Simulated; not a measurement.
Reaction (hydrogenolysis of a C–F bond): `FC[C@@]1(F)O[C@H]1F` + H₂ → `FC[C@@H]1O[C@H]1F` + H–F

Program: an electronic-structure code. Geometries: PBE0-D4/def2-TZVP. ΔE: electronic, gas phase. CCSD(T)/CBS is the MP2 limit (def2-TZVPP, def2-QZVPP) plus CCSD(T) − MP2 in def2-TZVPP, frozen cores. This one scheme is used for every species. Functionals use def2-TZVPP. B3LYP here is the variant with VWN-RPA as its local correlation; programs differ in this. Each species was taken in one conformer, which may not be the lowest.

```tsv
level	ΔE (kcal/mol)	difference from CCSD(T)/CBS
PBE-D4	-15.3	4.2
r2SCAN-D4	-14.5	5.0
PBE0-D4	-17.1	2.4
B3LYP-D4	-16.4	3.1
ωB97X-V	-15.5	4.0
ωB97M-V	-16.0	3.5
B2PLYP	-17.8	1.7
PBE	-15.7	3.8
r2SCAN	-14.6	4.9
PBE0	-17.5	2.0
B3LYP	-17.1	2.4
HF/def2-TZVPP	-19.0	0.5
MP2/def2-TZVPP	-19.6	-0.1
SCS-MP2/def2-TZVPP	-19.1	0.4
CCSD/def2-TZVPP	-19.1	0.4
CCSD(T)/def2-TZVPP	-18.3	1.2
HF/def2-QZVPP	-19.1	0.4
MP2/def2-QZVPP	-20.3	-0.8
SCS-MP2/def2-QZVPP	-19.9	-0.4
HF/CBS(def2)	-19.1	0.4
MP2/CBS(def2)	-20.8	-1.3
CCSD/CBS(def2)	-20.3	-0.8
CCSD(T)/CBS	-19.5	0
```

Largest T1 diagnostic among the species: 0.012.

From PBE to PBE0 (25 % exact exchange), in def2-TZVPP and without D4, ΔE moves by −1.7 kcal/mol. The D4 term adds +0.7 kcal/mol with B3LYP and +0.4 kcal/mol with PBE0; it sums over pairs of atoms, weighted by their polarisabilities, and B3LYP, whose exchange is more repulsive, gets the larger term.

CCSD(T)/CBS has its own doubt, a few kJ/mol and more with outer-core shells, so smaller differences from it don't rank the levels.

Wall-clock times of runs on species here (2 to 10 atoms): B97M-V/def2-TZVPP single point (3 runs), 0.15 to 17 s each; PBE0-D4/def2-TZVPP single point (4 runs), 0.05 to 8.1 s each; wB97X-V/def2-TZVPP single point (4 runs), 0.15 to 17 s each; CCSD(T)/def2-TZVPP single point (4 runs), 0.1 s to 7.5 min each. They ran on 2 to 4 threads of Arm Neoverse V1 or Intel Xeon at 2.5 GHz (where recorded). Some hosts were shared, so the times are rough. The program was a development build.
